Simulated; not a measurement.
Results of a calculation; reference values are marked as such.
All-electron atom: Pa77+ in [Ne] 3s2 3p2. Level of theory: scalar-relativistic Kohn-Sham, PBE, spin-unpolarised, spherical densities, point nucleus (a radial shooting solver on a logarithmic mesh with Libxc functionals).

Normalised radial functions P(r) = r R(r), r in bohr:

```
   r/bohr * 1s, o 2s, + 3p (the largest magnitude, 7.46, reaches the edge; | marks zero, & curves that meet)
0.0008425                             +   o     *
  0.00116                             +    o      *
 0.001598                             +     o       *
 0.002218                             +      o         *
 0.003055                             +       o            *
 0.004207                             |+      o               *
 0.005793                             |+       o                *
 0.007978                             | +     o                  *
  0.01099                             |  +  o                   *
  0.01513                             | o +                  *
  0.02083                         o   |     +          *
  0.02869                   o         |      +   *
  0.03951              o              |    *+
  0.05441              o              | *+
  0.07494                 o        +  *
   0.1032                    +  o     *
   0.1421                  +        o *
   0.1957                      +      &
   0.2695                          +  &
   0.3712                             &
```

1s: eigenvalue -120348 eV, 0 radial nodes, <r> = 0.0139 bohr, 90 % of the charge inside 0.0256 bohr. 2s: eigenvalue -28032 eV, 1 radial node at r = 0.0170 bohr, <r> = 0.0576 bohr, 90 % of the charge inside 0.0898 bohr. 3p: eigenvalue -10311.9 eV, 1 radial node at r = 0.0639 bohr, <r> = 0.141 bohr, 90 % of the charge inside 0.209 bohr.

Timing: the run behind this took 0.07 s on one thread (processor not recorded).
